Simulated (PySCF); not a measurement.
Cl2HOTi, SMILES [OH][Ti+]([Cl])[Cl], charge +1, multiplicity 1. Heavy atoms are numbered as in [Ti+:1]([Cl:2])([Cl:3])[OH:4]. Hydrogens are named by the atom that carries them.

Coordinates come from a B3LYP-D3(BJ)/def2-SVP optimisation. The spin state was assumed, not searched. The isomer is the one that the SMILES or the coordinates give; other isomers of the formula were not compared. Other conformers were not sampled.

The numbers are results of HF/def2-TZVPD (PySCF), not measurements.

Mulliken values depend strongly on the basis, most of all with diffuse functions as here. ESP charges are fitted to the potential on shells at 1.4 to 2.0 van der Waals radii. Atomic charges (e), one atom of each kind:

| atom | meta-Löwdin | ESP fit | Mulliken | IAO |
|---|---|---|---|---|
| Ti1 | 1.84 | 1.70 | 2.10 | 1.88 |
| Cl2 | -0.29 | -0.20 | -0.37 | -0.30 |
| O4 (OH) | -0.70 | -0.87 | -0.73 | -0.72 |
| H on O4 | 0.43 | 0.56 | 0.36 | 0.45 |
